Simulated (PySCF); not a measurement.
Species: C₂H₉NO₃Si₃.
Cartesian coordinates in Å at the PBE0-D3(BJ)/def2-SVP level; atoms count from 1:
```
atom  x, y, z in Å
C1    -3.845   -0.258   -0.065
N2    -2.554   -0.164   -0.683
C3    -1.514   -0.129    0.046
Si4    0.147    0.009   -0.808
O5     0.914    1.399   -0.302
Si6    2.415    1.695    0.347
O7     3.162    0.225    0.566
Si8    2.665   -1.335    0.271
O9     1.121   -1.260   -0.338
H10   -4.361   -1.156   -0.443
H11   -3.813   -0.296    1.043
H12   -4.458    0.602   -0.379
H13   -1.587   -0.171    1.158
H14   -0.018    0.018   -2.280
H15    2.257    2.373    1.659
H16    3.217    2.519   -0.594
H17    2.654   -2.103    1.542
H18    3.571   -1.957   -0.730
```

Theory: delta-SCF UKS SCAN, pcX-2 on the ionised atom, pcseg-1 elsewhere, spin-free X2C (PySCF). Each binding energy is the total energy of the core-ionised species, with the hole localised on one atom, minus that of the ground state; both are solved self-consistently, so orbital relaxation is included.

Some binding energies are withheld.

```tsv
atom(s)	bonded to	level	binding energy (eV)
C1	N and 3 H	C 1s	291.56
C3	N (double bond), H and Si	C 1s	291.19
N2	C (double bond) and C	N 1s	?
O5/O9	2 Si	O 1s	537.90
O7	2 Si	O 1s	538.03
Si4	2 O, C and H	Si 1s	1847.89
Si6/Si8	2 O and 2 H	Si 1s	?
Si4	2 O, C and H	Si 2p3/2	107.80
Si6/Si8	2 O and 2 H	Si 2p3/2	?
```

Question: What is the Si 1s binding energy of Si6/Si8?

Answer: 1848.20 eV (oxygen-bound silicon). The other listed Si 1s value is that of Si4; the shift against it is +0.31 eV.

Question: What is the Si 2p3/2 binding energy of Si6/Si8?

Answer: 108.12 eV (oxygen-bound silicon), with 2p1/2 at 108.75 eV. The other listed Si 2p3/2 value is that of Si4; the shift against it is +0.32 eV.

Question: What is the N 1s binding energy of N2 (atom 2)?

Answer: 404.99 eV (C=N nitrogen).

Lowest listed C 1s: C3, bonded to N (double bond), H and Si. Highest, 0.37 eV above it: C1, bonded to N and 3 H. Summing the Pauling electronegativity differences to the bonded atoms, each weighted by its formal bond order, gives -0.02 for the lowest site and -0.56 for the highest; the largest sum, -0.02, belongs to C3, 0.37 eV below the top. The smallest sum, -0.56, belongs to C1, 0.37 eV above the lowest.

Question: Give the binding energy of Si 2p3/2 of Si6/Si8 in hartree and in kJ/mol.

Answer: 108.12 eV = 3.9733 Eh = 10432 kJ/mol.

One atom of each set of topologically equivalent atoms was ionised and stands for the set; in this conformer not all members are related by symmetry, and their own values weren't computed. Spin–orbit and ligand-field terms were added within each 2p shell after the spin-free SCF. 2p1/2 minus 2p3/2 (ligand field included): Si 0.63 eV. One conformer (not necessarily the lowest) at the PBE0-D3(BJ)/def2-SVP geometry, without solvent, vibrations or thermal averaging.

The run took 4.8 min on one thread, Arm Neoverse N1 (aarch64), shared host, and the process peaked at 0.67 GiB of memory.
